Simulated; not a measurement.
The numbers below are computed, except where a source is named.
Q: All-electron atom: Th I in [Rn] 6d2 7s2 (the NIST ground configuration). Level of theory: Dirac Kohn-Sham, LDA (Slater exchange, Perdew-Wang correlation), spin-unpolarised, spherical densities, finite nucleus; open shells are shared between the two j in proportion to 2j + 1; Fermi nuclear charge, rms radius 5.7848 fm (a radial shooting solver on a logarithmic mesh with Libxc functionals). Some entries of the table are withheld. Estimate them.

| orbital | occ. | eigenvalue (hartree) | r(max) (bohr) |
|---|---|---|---|
| 1s1/2 | 2 | -4027.098 | 0.008460 |
| 2s1/2 | 2 | -746.0849 | 0.05024 |
| 2p1/2 | 2 | -719.7933 | 0.03602 |
| 2p3/2 | 4 | -593.7803 | 0.04470 |
| 3s1/2 | 2 | (1) | 0.1417 |
| 3p1/2 | 2 | -174.8151 | 0.1312 |
| 3p3/2 | 4 | -145.9604 | 0.1485 |
| 3d3/2 | 4 | -126.2573 | 0.1144 |
| 3d5/2 | 6 | -120.3298 | 0.1190 |
| 4s1/2 | 2 | -46.95386 | 0.3157 |
| 4p1/2 | 2 | (2) | 0.3117 |
| 4p3/2 | 4 | (3) | 0.3457 |
| 4d3/2 | 4 | -25.22482 | 0.3338 |
| 4d5/2 | 6 | -23.84677 | 0.3437 |
| 4f5/2 | 6 | -12.25585 | 0.2938 |
| 4f7/2 | 8 | -11.90447 | 0.2982 |
| 5s1/2 | 2 | -10.34976 | 0.6607 |
| 5p1/2 | 2 | -8.26236 | (4) |
| 5p3/2 | 4 | -6.54490 | (5) |
| 5d3/2 | 4 | -3.47631 | 0.8218 |
| 5d5/2 | 6 | -3.22388 | 0.8462 |
| 6s1/2 | 2 | -1.68433 | (6) |
| 6p1/2 | 2 | -1.07983 | 1.543 |
| 6p3/2 | 4 | -0.78818 | 1.732 |
| 7s1/2 | 2 | (7) | 3.507 |
| 6d3/2 | 0.8 | -0.12980 | 2.379 |
| 6d5/2 | 1.2 | -0.11051 | 2.490 |

A: 
(1) 3s1/2 eigenvalue (hartree): -186.9453
(2) 4p1/2 eigenvalue (hartree): -41.49856
(3) 4p3/2 eigenvalue (hartree): -34.05224
(4) 5p1/2 r(max) (bohr): 0.6813
(5) 5p3/2 r(max) (bohr): 0.7537
(6) 6s1/2 r(max) (bohr): 1.413
(7) 7s1/2 eigenvalue (hartree): -0.16763

Time and hardware: the run behind this needed 0.24 s of wall time on one thread (processor not recorded).
